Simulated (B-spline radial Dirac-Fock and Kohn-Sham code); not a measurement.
# K-line shifts caused by a second vacancy in Rn⁷⁺

System: the Rn⁷⁺ ion in the configuration 1s2 2s2 2p6 3s2 3p6 3d10 4s2 4p6 4d10 4f14 5s2 5p6 5d10 6s1.

Method: Dirac-Fock ΔSCF + Breit + QED. Computed with a radial B-spline solver. Each two-hole energy is an average over J within one jj subconfiguration, not an observable level; in light atoms, where LS coupling holds, the j-resolved values are not observed lines, and for a K spectator the Kα1 hypersatellite is nearly forbidden. Correlation and solid-state effects are left out.

Lines without a spectator: Kα2 (K-L2) 81062.5 eV, Kα1 (K-L3) 83781.5 eV, Kβ3 (K-M2) 94235.6 eV, Kβ1 (K-M3) 94856.6 eV. Shifts in eV with one spectator hole (a dash: not computed, or left out as unreliable):

```csv
spectator hole,Kα2,Kα1,Kβ3,Kβ1
K (1s),+1246.2,+1379.0,+1624.8,+1656.5
L2 (2p1/2),+169.8,+239.8,–,+427.8
L3 (2p3/2),+107.0,+125.6,+286.0,–
M2 (3p1/2),–,+40.2,+71.1,+84.9
M3 (3p3/2),+17.56,–,+53.2,+55.3
M4 (3d3/2),+5.43,+2.45,–,–
M5 (3d5/2),-0.74,+4.39,–,–
```

Run: 87 s of CPU time on 1 thread of Neoverse-N1 (shared host), peak memory 0.59 GiB.
